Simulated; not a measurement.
All-electron atom: Sg3+ in [Rn] 5f14 6d3.

Method: Dirac Kohn-Sham, BLYP, spin-unpolarised, spherical densities, finite nucleus; open shells fill j = l - 1/2 first; Fermi nuclear charge, rms radius 5.97 fm (estimated from 0.836 A^(1/3) + 0.57 fm); computed with a radial shooting solver on a logarithmic mesh with Libxc functionals.

Energy parts (hartree):
part                        energy
total                  -40745.4236
kinetic                 54959.3654
electron-nucleus      -109778.4584
Hartree                 14703.3512
exchange-correlation     -629.6819

Orbitals (lengths in bohr, moments of r in powers of bohr; r(90%) holds 90 % of the orbital's charge):
orbital,occ.,eigenvalue (hartree),<r>,r(90%)
1s1/2,2,-6069.343,0.01088,0.0205
2s1/2,2,-1201.749,0.04470,0.0718
2p1/2,2,-1167.591,0.03522,0.0611
2p3/2,4,-874.6091,0.04757,0.0775
3s1/2,2,-317.3568,0.1176,0.175
3p1/2,2,-301.0018,0.1093,0.167
3p3/2,4,-231.0671,0.1313,0.197
3d3/2,4,-205.4073,0.1122,0.175
3d5/2,6,-192.6577,0.1184,0.183
4s1/2,2,-88.21513,0.2528,0.362
4p1/2,2,-80.38794,0.2488,0.361
4p3/2,4,-60.91577,0.2898,0.418
4d3/2,4,-48.65342,0.2820,0.417
4d5/2,6,-45.33461,0.2934,0.432
4f5/2,6,-29.18872,0.2738,0.418
4f7/2,8,-28.23639,0.2791,0.426
5s1/2,2,-22.11884,0.5066,0.714
5p1/2,2,-18.74578,0.5179,0.735
5p3/2,4,-13.43188,0.6017,0.854
5d3/2,4,-8.50821,0.6469,0.936
5d5/2,6,-7.73616,0.6740,0.976
5f5/2,6,-2.13734,0.8517,1.32
5f7/2,8,-2.00109,0.8754,1.36
6s1/2,2,-4.29071,1.083,1.53
6p1/2,2,-3.19659,1.180,1.69
6p3/2,4,-2.26770,1.430,2.06
6d3/2,3,-1.09262,1.944,2.90
6d5/2,0,-1.02521,2.052,3.06

The highest occupied level is 6d3/2 at -29.732 eV. The electron density at the nucleus is 2.053e+07 e/bohr^3. For comparison, the ionisation energy in NIST's Atomic Spectra Database is 35.5 eV (semi-empirical). In exact Kohn-Sham theory the highest level is minus the ionisation energy, but local and semilocal functionals leave it too shallow, through self-interaction and a potential that decays too fast; potentials with the right tail come closer. Summed over all electrons, <r^2> = 51.29 bohr^2, which gives a Langevin (diamagnetic) susceptibility term of -40.6 x 10^-6 cm^3/mol. The density falls to 0.001 e/bohr^3 at r = 3.62 bohr.

Beside tabulated values, note that spin-unpolarised runs miss the spin-polarisation part of the exchange energy of open shells.

Time and hardware: the calculation behind this needed 0.19 s on one thread (processor not recorded).
